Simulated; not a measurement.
Consider the ligand exchange at a B–C bond: `BC(=C)S` + orthosilicic acid → `BO[Si](O)(O)O` + `C=CS`.

Calculated with an electronic-structure code (gas phase, PBE0-D4/def2-TZVP geometries, no zero-point term in ΔE). CCSD(T)/CBS is the MP2 limit (def2-TZVPP, def2-QZVPP) plus CCSD(T) − MP2 in def2-TZVPP, frozen cores. This one scheme is used for every species. Functionals use def2-TZVPP. One conformer a species, not always the lowest.

`BC(=C)S`:

```xyz
9

B    -0.978   -0.227    0.752
C     0.217   -0.048   -0.198
C     0.786    1.167   -0.297
S     0.848   -1.389   -1.151
H    -1.356    0.723    1.371
H    -1.526   -1.283    0.882
H     1.633    1.381   -0.944
H     0.393    1.986    0.292
H    -0.018   -2.310   -0.707
```

`O[Si](O)(O)O`:

Z-matrix (Å, degrees):
```
Si
O 1 1.631
O 1 1.631 2 106.4
O 1 1.631 2 106.4 3 -124.1
O 1 1.631 2 115.9 3 118.0
H 2 0.958 1 116.6 3 -36.8
H 3 0.958 1 116.6 2 160.8
H 4 0.958 1 116.6 2 36.8
H 5 0.958 1 116.6 2 81.2
```

`BO[Si](O)(O)O`:

```xyz
11

B     0.333   -1.993    0.376
O     0.050   -0.989   -0.473
Si   -0.053    0.639   -0.263
O     1.004    1.215    0.827
O     0.359    1.382   -1.644
O    -1.607    0.868    0.178
H     0.313   -3.116   -0.043
H     0.600   -1.758    1.528
H     0.851    0.996    1.747
H     0.064    0.982   -2.463
H    -1.916    1.774    0.231
```

`C=CS`:

```xyz
7

C     0.192    1.098    0.244
C    -0.028   -0.111   -0.256
S    -0.212   -1.548    0.727
H     0.272    1.279    1.310
H     0.300    1.949   -0.416
H    -0.103   -0.265   -1.327
H    -0.421   -2.403   -0.283
```

```json
{"level": "revPBE-D4", "ΔE (kJ/mol)": "-92.6"}
{"level": "r2SCAN-D4", "ΔE (kJ/mol)": "-99.9"}
{"level": "BHLYP-D4", "ΔE (kJ/mol)": "-106.0"}
{"level": "r2SCAN", "ΔE (kJ/mol)": "-99.9"}
{"level": "MP2/def2-SVP", "ΔE (kJ/mol)": "-117.5"}
{"level": "MP2/def2-TZVPP", "ΔE (kJ/mol)": "-97.3"}
{"level": "SCS-MP2/def2-TZVPP", "ΔE (kJ/mol)": "-100.8"}
{"level": "MP2/def2-QZVPP", "ΔE (kJ/mol)": "-97.0"}
```

What does CCSD(T)/CBS give? (Estimate.)

The program gave: -98.1 kJ/mol. The listed levels differ from it by 5.5, -1.8, -7.9, -1.8, -19.4, 0.8, -2.7, 1.1 kJ/mol.

Largest T1 diagnostic among the species: 0.012.

Leaving LDA and LC-ωPBE aside and taking each functional with its dispersion term where it has one, the values, not all of them listed here, spread over 14.6 kJ/mol, from CAM-B3LYP-D4 to revPBE-D4. In def2-TZVPP, CCSD(T) changes the Hartree–Fock value by +11.8 kJ/mol (the triples alone add +2.4 kJ/mol) and MP2 changes it by +14.0 kJ/mol.

CCSD(T)/CBS has its own doubt, a few kJ/mol and more with outer-core shells, so smaller differences from it don't rank the levels.

Wall-clock times of runs on species here (7 to 11 atoms): revPBE-D4/def2-TZVPP single point (4 runs), 0.55 to 3.4 s each on 2 to 4 threads; PBE0-D4/def2-TZVPP single point (4 runs), 0.75 to 5 s each on 2 to 4 threads; CAM-B3LYP-D4/def2-TZVPP single point (4 runs), 0.85 to 6.5 s each on 2 to 4 threads; CCSD(T)/def2-SVP single point (4 runs), 0.5 to 9 s each on 2 to 4 threads; CCSD(T)/def2-TZVPP single point (4 runs), 6 s to 4.6 min each on 2 to 4 threads, plus one NVIDIA H100 GPU for one of the runs; CCSD(T)/def2-QZVPP single point (2 runs), 34 s to 5.6 min each on 2 to 4 threads, plus one NVIDIA H100 GPU for one of the runs. They ran on various Arm Neoverse and Intel Xeon processors (where recorded). Some hosts and some GPUs were shared, and the program was a development build.
